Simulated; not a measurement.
`CO[CH](C)[AlH2]` + `F[SiH3]` → `C[CH]([AlH2])[SiH2]F` + CH₃OH at 500 K and 1 bar (formal exchange of groups at a C–O bond).

Program: an electronic-structure code. Geometries: PBE0-D4/def2-TZVP. ΔE: electronic, gas phase. CCSD(T)/CBS is the MP2 limit (def2-TZVPP, def2-QZVPP) plus CCSD(T) − MP2 in def2-TZVPP, frozen cores. This one scheme is used for every species. Each species was taken in one conformer, which may not be the lowest. Close contacts that the SMILES don't draw, and that count in the energies: F···Al 2.07 Å in `C[CH]([AlH2])[SiH2]F`.

| species | CCSD(T)/CBS energy (Eh) | H − E (kJ/mol) | S (J/(mol·K)) |
| --- | --- | --- | --- |
| `CO[CH](C)[AlH2]` | -436.71402 | 342.5 | 437.6 |
| `F[SiH3]` | -390.72345 | 94.1 | 267.5 |
| `C[CH]([AlH2])[SiH2]F` | -711.86618 | 288.0 | 439.7 |
| CH₃OH | -115.61712 | 157.0 | 265.4 |

H − E and S are ideal-gas, rigid-rotor, harmonic terms from PBE0-D4/def2-TZVP, for one conformer and one mirror image of each species. 1 Eh = 2625.50 kJ/mol, R = 8.31446 J/(mol·K).

Q: By hand: ΔE, ΔH, ΔS and ΔG.

A: ΔE = (-711.86618) + (-115.61712) − (-436.71402) − (-390.72345) = -0.04583 Eh = -120.3 kJ/mol. Δ(H − E) = 288.0 + 157.0 − 342.5 − 94.1 = 8.4, so ΔH = -111.9 kJ/mol. ΔS = 439.7 + 265.4 − 437.6 − 267.5 = 0.0 J/(mol·K). ΔG = -111.9 − 500 × (0.0)/1000 = -111.9 kJ/mol.

Q: By hand: the equilibrium constant, and the temperature at which ΔG would vanish if ΔH and ΔS stayed fixed.

A: log₁₀ K = −ΔG/(RT ln 10) = 11.7. With ΔH or ΔS at zero there is no such temperature.

The number of gas molecules stays the same, so ΔS is small and ΔH decides. A doubt of 5 kJ/mol in ΔE shifts log₁₀ K by 0.5 here. Other conformers and mirror images would add mixing entropy, several J/(mol·K) or more a flexible species. These are equilibria of isolated gas molecules and say nothing of rates. Largest T1 diagnostic: 0.011 (customary marks: 0.02 for closed shells, 0.045 for open ones).

ΔS is within the doubt of such terms, so its sign, and with it that verdict, could turn.

Wall times of runs on species here (5 to 14 atoms): PBE0-D4/def2-TZVPP single point (4 runs), 0.55 to 2.6 s each on 2 to 4 threads; PBE0-D4/def2-TZVP relaxation (4 runs), 2.8 to 29 s each on 2 to 4 threads; MP2/def2-QZVPP single point (2 runs), 19 to 24 s each on 4 threads; CCSD(T)/def2-QZVPP single point (2 runs), 13 to 87 s each on 2 threads; CCSD(T)/def2-TZVPP single point (4 runs), 1.4 s to 2.5 min each on 2 to 4 threads; PBE0-D4/def2-TZVP vibrational analysis (4 runs), 7.5 s to 2.7 min each on 2 to 4 threads. The processor was Intel Xeon Platinum 8581C (where recorded). Some hosts were shared, and the program was a development build.
